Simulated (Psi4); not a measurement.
C₄H₁₂Cl₂Ga₂, singlet, at a GFN2-xTB geometry (such geometries of metal compounds can be far from the true shape). Base run: SVWN/STO-3G in Psi4 1.11.

Geometry (Å):
```xyz
20

Ga     1.6984    -0.0368    -0.0067
Ga    -1.6984     0.0368     0.0067
Cl     0.0346     1.5929    -0.0025
C      2.4523    -0.0531     1.8762
H      3.0454    -0.9527     2.0607
H      1.6391    -0.0280     2.6080
H      3.0965     0.8115     2.0566
C      2.4376    -0.0531    -1.8954
H      3.0530    -0.9381    -2.0768
H      3.0569     0.8268    -2.0885
H      1.6182    -0.0561    -2.6207
Cl    -0.0346    -1.5929     0.0025
C     -2.4376     0.0531     1.8954
H     -3.0569    -0.8268     2.0885
H     -3.0530     0.9381     2.0768
H     -1.6182     0.0561     2.6207
C     -2.4523     0.0531    -1.8762
H     -3.0965    -0.8115    -2.0566
H     -1.6391     0.0280    -2.6080
H     -3.0454     0.9527    -2.0607
```
Charge 0, spin multiplicity 1.
All else is at Psi4's defaults (density fitting).
Base energy -4864.44690 Eh.

The base run was repeated with changes; each row names its change, and settings that it needs were set with it.

```csv
change,ΔE vs base (µEh),SCF cycles,grid points,basis functions
base,0.0,14,419202,86
cholesky_tolerance = 1e-6 (with scf_type cd),6521,14,419202,86
df_basis_scf = def2-universal-jkfit,0.0,14,419202,86
guess = sap,0.0,14,419202,86
ints_tolerance = 1e-8,0.0,14,419202,86
scf_type = out_of_core,6524,14,419202,86
dft_spherical_points = 110,3268,14,153242,86
level_shift = 0.3,0.0,20,419202,86
dft_spherical_points = 590,13.0,14,816902,86
dft_radial_points = 99,-4.8,14,550294,86
dft_radial_scheme = becke,52.4,14,371644,86
d_convergence = 1e-8,0.0,17,419202,86
df_basis_scf = cc-pvtz-jkfit,1442,14,419202,86
```
